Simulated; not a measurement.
Isomers of CH8OSi3, relaxed with PBE0-D4/def2-TZVP; electronic energies, one conformer each and not always the lowest. Functionals use def2-TZVPP; CBS adds triple-zeta CCSD(T) − MP2 to the MP2 limit of def2-TZVPP and def2-QZVPP.

**Question.** Order them by energy at frozen-core CCSD(T)/CBS, lowest first. (Estimate.)
A. `[SiH3][SiH]1OC[SiH2]1`
B. `O=C[SiH]([SiH3])[SiH3]`
C. `C[SiH]1[SiH2]O[SiH2]1`
D. `[SiH3][SiH]1CO[SiH2]1`

**Answer.** C (0.0 kcal/mol), D (51.0 kcal/mol), A (52.7 kcal/mol), B (72.7 kcal/mol).

**Question.** How do B3LYP, r2SCAN-D4, B2PLYP, PBE0-D4 place them (kcal/mol, against `C[SiH]1[SiH2]O[SiH2]1`)? (Best estimate.)

**Answer.** The calculation gave: 
| isomer | B3LYP | r2SCAN-D4 | B2PLYP | PBE0-D4 |
| --- | --- | --- | --- | --- |
| `[SiH3][SiH]1OC[SiH2]1` | 50.2 | 52.4 | 51.9 | 50.6 |
| `[SiH3][SiH]1CO[SiH2]1` | 49.0 | 50.7 | 50.4 | 49.0 |
| `O=C[SiH]([SiH3])[SiH3]` | 66.9 | 71.6 | 70.0 | 71.1 |

B3LYP here is the variant with VWN-RPA as its local correlation; programs differ in this.

Wall times of runs on species here (13 atoms): PBE0-D4/def2-TZVPP single point (4 runs), 4.6 to 5.5 s each; CCSD(T)/def2-TZVPP single point (4 runs), 4.2 to 4.9 min each. They ran on 4 threads of Arm Neoverse V1. The hosts were shared, and the program was a development build.
